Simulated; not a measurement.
Species: Pa22+. Configuration: [Xe] 4f14 5d1 (the NIST ground configuration). All-electron calculation, Dirac Kohn-Sham, PBE, spin-unpolarised, spherical densities, finite nucleus; open shells fill j = l - 1/2 first; Fermi nuclear charge, rms radius 5.6995 fm. Program: a radial shooting solver on a logarithmic mesh with Libxc functionals.

Unscreened Slater integrals over Kohn-Sham orbitals (cm^-1). Large and small components are both included. Empty in this configuration: 5d5/2.

integral,value
"F0(5d3/2,5d3/2)",254010
"F2(5d3/2,5d3/2)",135350
"F0(5d3/2,5p3/2)",261420
"F2(5d3/2,5p3/2)",139610
"G1(5d3/2,5p3/2)",177040
"G3(5d3/2,5p3/2)",113180
"F0(5d3/2,5p1/2)",270870
"G1(5d3/2,5p1/2)",171230
"F0(5d3/2,5s1/2)",273800
"G2(5d3/2,5s1/2)",130670
"F0(5d3/2,5d5/2)",251300
"F2(5d3/2,5d5/2)",133850
"G2(5d3/2,5d5/2)",133430
"G4(5d3/2,5d5/2)",92327
"F0(5p3/2,5p3/2)",269810
"F2(5p3/2,5p3/2)",145860
"F0(5p3/2,5p1/2)",280550
"G2(5p3/2,5p1/2)",144200
"F0(5p3/2,5s1/2)",283890
"G1(5p3/2,5s1/2)",184280
"F0(5p3/2,5d5/2)",258390
"F2(5p3/2,5d5/2)",137480
"G1(5p3/2,5d5/2)",173560
"G3(5p3/2,5d5/2)",110820
"F0(5p1/2,5p1/2)",293580
"F0(5p1/2,5s1/2)",297600
"G1(5p1/2,5s1/2)",206170
"F0(5p1/2,5d5/2)",267330
"G3(5p1/2,5d5/2)",104300
"F0(5s1/2,5s1/2)",301870
"F0(5s1/2,5d5/2)",270110
"G2(5s1/2,5d5/2)",124080
"F0(5d5/2,5d5/2)",248720
"F2(5d5/2,5d5/2)",132610
"F4(5d5/2,5d5/2)",91745

Run time: the run behind this took 0.15 s (wall time) on one thread (processor not recorded).
